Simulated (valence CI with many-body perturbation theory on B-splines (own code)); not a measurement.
## From CI to CI+MBPT in Bh³⁴⁺

Computed by relativistic CI+MBPT: five valence electrons over a frozen Dirac-Fock core [Xe] 4f14, a basis of 7 s, 7 p, 8 d, 6 f, 4 g, 1 h functions for each j, with the one-electron correlation potential Σ1, the two-electron term Σ2, the three-electron term Σ3, Breit, model QED; selected CI, second order for the rest (own B-spline code, finite nucleus).

No measured spectrum was set against this ion. As an estimate, large intervals hold to a few tenths of a per cent, small ones and those within an open d or f shell to about a per cent. The list stops below the first excitations out of the core. Only levels of the ground parity were solved; by the run's estimate the other parity begins above the list, which can be wrong where configurations are misplaced.

Each rung adds one term. CI alone is the Dirac-Coulomb CI over the frozen core; QED comes last and gives the full result, which names the levels. Energies are above (5d3/2^4 5d5/2) J=5/2 on the same rung, in cm⁻¹.

Levels are named by their leading jj configuration (3d3/2^4 stands for four electrons in 3d with j = 3/2), which in mixed levels can hold well under half, so a name can repeat and another be missing. Letters in brackets count levels of one name in rising energy.

```csv
Level,CI alone,Σ1,Σ2,Σ3,Breit,QED,Full
(5d3/2^3 5d5/2^2) J=5/2 [a],202183,+1937,+1768,+515,-3155,+520,203768
(5d3/2^3 5d5/2^2) J=7/2 [a],232069,+1939,+249,-102,-3281,+516,231389
(5d3/2^3 5d5/2^2) J=3/2 [a],234478,+1935,+1409,-254,-2998,+518,235088
(5d3/2^3 5d5/2^2) J=11/2,240799,+1958,-1119,+1,-3683,+517,238474
(5d3/2^3 5d5/2^2) J=9/2,251027,+1968,-939,-270,-3472,+519,248834
(5d3/2^3 5d5/2^2) J=5/2 [b],258176,+1975,+93,-537,-3351,+524,256880
(5d3/2^3 5d5/2^2) J=1/2,266693,+2011,+548,-785,-3136,+531,265862
(5d3/2^3 5d5/2^2) J=7/2 [b],269372,+1969,-934,-869,-3333,+518,266724
(5d3/2^3 5d5/2^2) J=3/2 [b],309427,+2023,+1154,-1416,-3054,+535,308669
(5d3/2^2 5d5/2^3) J=5/2 [a],430087,+3842,+3458,+220,-6178,+1032,432461
(5d3/2^2 5d5/2^3) J=7/2 [a],453991,+3881,+1816,-169,-6426,+1038,454130
(5d3/2^2 5d5/2^3) J=11/2,460245,+3897,+450,+22,-6842,+1034,458806
(5d3/2^2 5d5/2^3) J=9/2 [a],462584,+3887,+1031,-240,-6605,+1036,461693
(5d3/2^2 5d5/2^3) J=1/2 [a],468778,+3891,+2407,-600,-6186,+1037,469326
(5d3/2^2 5d5/2^3) J=13/2,477063,+3917,-768,-265,-7121,+1035,473862
(5d3/2^2 5d5/2^3) J=3/2 [a],473139,+3872,+4314,-690,-6203,+1036,475467
(5d3/2^2 5d5/2^3) J=5/2 [b],477263,+3890,+1936,-690,-6371,+1038,477065
(5d3/2^2 5d5/2^3) J=9/2 [b],492992,+3891,+2146,-748,-6551,+1039,492769
(5d3/2^2 5d5/2^3) J=7/2 [b],498872,+3911,+666,-1074,-6624,+1040,496792
```

The middle columns are the shifts that each term adds.

How does the ionisation energy move along the ladder, and which term matters most?

CI alone 1123.1, + Σ1 1125.4, + Σ2 1127.9, + Σ3 1127.8, + Breit 1127.4, + QED 1127.4 eV. The largest step is Σ2, 2.5 eV, with Σ1 about as large (2.3). NIST lists 1126 ± 5 eV (theoretical).

Cost: the calculation behind this took 5.2 min of wall time on one thread of Arm Neoverse V2. The host was shared, so the time is rough.
